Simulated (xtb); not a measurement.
xtb input (GFN2-xTB):

```bash
xtb mol.xyz --gfn 2 --ohess tight --chrg 0 --uhf 1
```
mol.xyz:
```
8

C      1.66332190    -0.43962148    -0.26847148
O      1.29586476    -1.44977145    -0.92749113
C      0.56088111     0.42181004     0.35826586
O      0.89049901     1.39055733     1.01710929
C     -0.84949202     0.08247521     0.05351780
H     -0.98958738     0.12566139    -1.07646530
H     -1.09138833    -0.94518498     0.43599442
H     -1.53132235     0.77303902     0.46812838
```

Output:

```
           -------------------------------------------------
          |                Calculation Setup                |
           -------------------------------------------------

           -------------------------------------------------
          |                 G F N 2 - x T B                 |
           -------------------------------------------------

        Reference                      10.1021/acs.jctc.8b01176
      * Hamiltonian:
        H0-scaling (s, p, d)           1.850000    2.230000    2.230000
        zeta-weighting                 0.500000
      * Dispersion:
        s8                             2.700000
        a1                             0.520000
        a2                             5.000000
        s9                             5.000000
      * Repulsion:
        kExp                           1.500000    1.000000
        rExp                           1.000000
      * Coulomb:
        alpha                          2.000000
        third order                    shell-resolved
        anisotropic                    true
        a3                             3.000000
        a5                             4.000000
        cn-shift                       1.200000
        cn-exp                         4.000000
        max-rad                        5.000000

          ...................................................
          :                      SETUP                      :
          :.................................................:
          :  # basis functions                  23          :
          :  # atomic orbitals                  23          :
          :  # shells                           13          :
          :  # electrons                        27          :
          :  max. iterations                   250          :
          :  Hamiltonian                  GFN2-xTB          :
          :  restarted?                      false          :
          :  GBSA solvation                  false          :
          :  PC potential                    false          :
          :  electronic temp.          300.0000000     K    :
          :  accuracy                    1.0000000          :
          :  -> integral cutoff          0.2500000E+02      :
          :  -> integral neglect         0.1000000E-07      :
          :  -> SCF convergence          0.1000000E-05 Eh   :
          :  -> wf. convergence          0.1000000E-03 e    :
          :  Broyden damping             0.4000000          :
          :  net charge                          0          :
          :  unpaired electrons                  1          :
          ...................................................

 iter      E             dE          RMSdq      gap      omega  full diag
   1    -16.0607145 -0.160607E+02  0.531E+00    0.49       0.0  T
   2    -16.0752254 -0.145109E-01  0.275E+00    0.43       1.0  T
   3    -16.0711460  0.407943E-02  0.192E+00    0.41       1.0  T
   4    -16.0800747 -0.892875E-02  0.379E-01    0.43       1.0  T
   5    -16.0813293 -0.125463E-02  0.111E-01    0.41       1.0  T
   6    -16.0813146  0.147603E-04  0.667E-02    0.40       1.0  T
[...]

     #   Z          #   Z                                           value/Å
     1   6 C        2   8 O                                       1.1626699
     1   6 C        3   6 C                                       1.3706405 (max)
     3   6 C        4   8 O                                       1.2304546
     5   6 C        6   1 H                                       1.0873492
     5   6 C        7   1 H                                       1.0878907
     5   6 C        8   1 H                                       1.0863838 (min)

 * 3 distinct bonds (by element types)

   Z      Z             #   av. dist./Å        max./Å        min./Å
Molecule has no symmetry elements
It seems to be the C1 point group
   1 H    6 C           3     1.0872079     1.0878907     1.0863838
   6 C    6 C           1     1.3706405     1.3706405     1.3706405
   6 C    8 O           2     1.1965623     1.2304546     1.1626699

           -------------------------------------------------
          |               Frequency Printout                |
           -------------------------------------------------
 projected vibrational frequencies (cm⁻¹)
eigval :       -0.00    -0.00    -0.00     0.00     0.00     0.00
eigval :      -75.79   113.71   162.17   413.37   467.08   626.28
eigval :      816.50   927.84   978.58  1120.14  1353.44  1444.66
eigval :     1446.12  1582.57  2162.87  3026.72  3033.41  3058.98
 reduced masses (amu)
   1: 12.95   2: 13.96   3: 14.34   4: 13.75   5: 14.18   6: 10.19   7:  1.47   8: 12.79
   9: 13.10  10: 11.95  11: 10.79  12: 12.63  13: 12.17  14:  6.87  15:  4.18  16: 10.01
  17:  2.82  18:  1.67  19:  1.63  20: 13.36  21: 13.17  22:  1.84  23:  1.54  24:  1.79
 IR intensities (km·mol⁻¹)
   1:  0.83   2:  0.65   3:  0.76   4:  3.80   5:  0.70   6:  3.76   7:  0.01   8:  2.21
   9: 10.63  10: 12.31  11:  3.29  12:  3.35  13:  1.77  14:  1.35  15: 10.31  16: 40.63
  17: 12.68  18: 16.54  19: 17.81  20:357.91  21:515.03  22:  7.37  23:  4.51  24:  0.87
 Raman intensities (Ä⁴*amu⁻¹)
   1:  0.00   2:  0.00   3:  0.00   4:  0.00   5:  0.00   6:  0.00   7:  0.00   8:  0.00
   9:  0.00  10:  0.00  11:  0.00  12:  0.00  13:  0.00  14:  0.00  15:  0.00  16:  0.00
  17:  0.00  18:  0.00  19:  0.00  20:  0.00  21:  0.00  22:  0.00  23:  0.00  24:  0.00
 output can be read by thermo (or use thermo option).
 writing <g98.out> molden fake output.
 recommended (thermochemical) frequency scaling factor: 1.0
           -------------------------------------------------
          |             Thermodynamic Functions             |
           -------------------------------------------------

c1  symmetry found (for desy threshold:  0.10E+00) used in thermo

          ...................................................
          :                      SETUP                      :
          :.................................................:
          :  # frequencies                          17      :
          :  # imaginary freq.                       1      :
          :  linear?                             false      :
          :  only rotor calc.                    false      :
          :  symmetry                               c1      :
          :  rotational number                       1      :
          :  scaling factor                  1.0000000      :
          :  rotor cutoff                   50.0000000 cm⁻¹ :
          :  imag. cutoff                  -20.0000000 cm⁻¹ :
          :.................................................:

    mode    ω/cm⁻¹     T·S(HO)/kcal·mol⁻¹    T·S(FR)/kcal·mol⁻¹   T·S(vib)
   ------------------------------------------------------------------------
       1    113.71    -0.95543 ( 96.40%)    -0.81276 (  3.60%)    -0.95029
       2    162.17    -0.75263 ( 99.10%)    -0.70771 (  0.90%)    -0.75222
   ------------------------------------------------------------------------

   temp. (K)  partition function   enthalpy   heat capacity  entropy
                                   cal/mol     cal/K/mol   cal/K/mol   J/K/mol
 298.15  VIB   6.22                 1401.842      9.645      8.317
         ROT  0.778E+05              888.752      2.981     25.361
         INT  0.484E+06             2290.594     12.626     33.678
         TR   0.579E+27             1481.254      4.968     38.682
         TOT                        3771.8479    17.5943    72.3598   302.7534

       T/K    H(0)-H(T)+PV         H(T)/Eh          T*S/Eh         G(T)/Eh
   ------------------------------------------------------------------------
    298.15    0.601082E-02    0.578037E-01    0.343805E-01    0.234232E-01
   ------------------------------------------------------------------------

         :::::::::::::::::::::::::::::::::::::::::::::::::::::
         ::                  THERMODYNAMIC                  ::
Note: The following floating-point exceptions are signalling: IEEE_DENORMAL
normal termination of xtb
         :::::::::::::::::::::::::::::::::::::::::::::::::::::
         :: total free energy         -15.966460089241 Eh   ::
         ::.................................................::
         :: total energy              -15.989883299832 Eh   ::
         :: zero point energy           0.051792859969 Eh   ::
         :: G(RRHO) w/o ZPVE           -0.028369649378 Eh   ::
         :: G(RRHO) contrib.            0.023423210591 Eh   ::
         :::::::::::::::::::::::::::::::::::::::::::::::::::::
imag cut-off (cm-1) :    5.00
 found            1  significant imaginary frequency
 writing imag mode distorted coords to xtbhess.xyz
 for further optimization.

optimized geometry written to: xtbopt.xyz

           -------------------------------------------------
          | TOTAL ENERGY              -15.989883299832 Eh   |
          | TOTAL ENTHALPY            -15.932079617620 Eh   |
          | TOTAL FREE ENERGY         -15.966460089241 Eh   |
          | GRADIENT NORM               0.000555062888 Eh/α |
          | HOMO-LUMO GAP               1.390074923687 eV   |
           -------------------------------------------------

------------------------------------------------------------------------
------------------------------------------------------------------------
 total:
 SCF:
 ANC optimizer:
 analytical hessian:
```
